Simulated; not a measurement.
Nb(C5H4Me)2H2 (C12H16Nb). Total charge 0; doublet. Geometry PBE-D4/def2-SVP, basis def2-TZVP.

```xyz
29

Nb    0.143   -0.009    0.008
C    -0.272   -1.176   -2.083
C    -1.473   -2.000   -2.443
C    -0.082    0.216   -2.380
C     1.249    0.590   -2.014
C     1.893   -0.573   -1.478
C     0.956   -1.657   -1.517
H    -1.586   -2.868   -1.766
H    -1.380   -2.385   -3.482
H    -2.402   -1.401   -2.383
H    -0.832    0.872   -2.836
H     1.694    1.585   -2.132
H     2.928   -0.628   -1.119
H     1.144   -2.690   -1.197
C    -0.324    1.224    2.049
C    -1.412    2.233    2.271
C    -0.399   -0.177    2.349
C     0.889   -0.764    2.141
C     1.772    0.274    1.698
C     1.024    1.496    1.639
H    -1.290    3.111    1.609
H    -1.396    2.592    3.323
H    -2.410    1.796    2.075
H    -1.294   -0.699    2.704
H     1.151   -1.818    2.299
H     2.837    0.158    1.464
H     1.414    2.482    1.355
H    -1.173    1.123   -0.318
H    -1.370   -0.908    0.163
```

| run | HOMO (eV) | LUMO (eV) |
| --- | --- | --- |
| A | -7.54 | 0.70 |
| B | -4.87 | -1.62 |
| C | -4.48 | -2.00 |
| D | -3.78 | -2.70 |
| E | -7.07 | 0.39 |
| F | -4.02 | -2.42 |

In the def2 sets Nb takes a core potential; there is no spin–orbit coupling. LC-ωPBE has ω = 0.4 bohr⁻¹. HSE06 is defined as in plane-wave codes, on full-range PBE exchange. Single mean-field runs in def2-TZVP are fitted with def2-universal-jkfit.

HOMO and LUMO are taken over both spins.

Question: The runs used HSE06, LC-ωPBE, PBE, PBE0, r2SCAN, ωB97X-V. Estimate which is which.

Answer: A LC-ωPBE (range-separated); B PBE0 (25 % exact exchange); C HSE06 (range-separated); D PBE (0 % exact exchange); E ωB97X-V (range-separated); F r2SCAN (0 % exact exchange). Exact exchange lowers occupied and raises empty levels; among semilocal functionals meta-GGAs tend to open the gap a little, and such runs are hard to tell apart. The gap grows from 1.08 eV (PBE) to 8.24 eV (LC-ωPBE).

Timing: 6 timed runs behind this (inputs of 29 atoms) took 7.5 to 19 s of wall time each (median 9.3 s), on one NVIDIA H100 GPU, with 2 threads of AMD EPYC 7R13. Of these: PBE-D4/def2-TZVP single point, 7.5 s; LC-wPBE/def2-TZVP single point, 8 s; wB97X-V/def2-TZVP single point, 19 s. Launch command: `dft run in.yaml --threads 2 --pin off --events-out ev --progress --plain --max-ram 22528MiB --backend cuda --devices 0, --max-vram 18GiB`. The times give a sense of scale, and aren't a controlled comparison. The hosts and some GPUs were shared, and the program was a development build.
